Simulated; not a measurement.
Np I, configuration [Rn] 5f4 6d1 7s2 (the NIST ground configuration). Calculated with a radial shooting solver on a logarithmic mesh with Libxc functionals: non-relativistic Kohn-Sham, r2SCAN, spin-polarised, spherical densities, point nucleus; open shells are filled with parallel spins first (spin-orbit coupling, left out, can overturn this in heavy ions); meta-GGA in the generalised Kohn-Sham scheme; relativity is left out, which matters for an element this heavy.

Unscreened Slater integrals over Kohn-Sham orbitals (eV). They are taken over the spin-up orbitals.

F0(7s,7s): 5.3993
F0(7s,6d): 6.2918
G2(7s,6d): 1.6620
F0(7s,5f): 6.9074
G3(7s,5f): 0.26332
F0(7s,6p): 6.6976
G1(7s,6p): 0.41426
F0(6d,6d): 8.7109
F2(6d,6d): 4.4893
F4(6d,6d): 2.9501
F0(6d,5f): 11.002
F2(6d,5f): 3.4402
F4(6d,5f): 1.7933
G1(6d,5f): 1.7974
G3(6d,5f): 1.3884
G5(6d,5f): 1.0575
F0(6d,6p): 10.260
F2(6d,6p): 4.8878
G1(6d,6p): 5.5476
G3(6d,6p): 3.4500
F0(5f,5f): 19.990
F2(5f,5f): 9.9642
F4(5f,5f): 6.5046
F6(5f,5f): 4.7736
F0(5f,6p): 15.155
F2(5f,6p): 6.4435
G2(5f,6p): 3.8839
G4(5f,6p): 2.9250
F0(6p,6p): 13.197
F2(6p,6p): 7.2289

Derived for the open shells (J is the average intra-shell exchange parameter used in DFT+U). 5f: F4/F2 = 0.653, F6/F2 = 0.479, J = (286 F2 + 195 F4 + 250 F6)/6435 = 0.8254 eV. 6d: Racah B = F2/49 - 5 F4/441 = 0.05817 eV, C = 35 F4/441 = 0.2341 eV, C/B = 4.02, F4/F2 = 0.657, J = (F2 + F4)/14 = 0.5314 eV.

The run behind this took 0.34 s on one thread (processor not recorded).
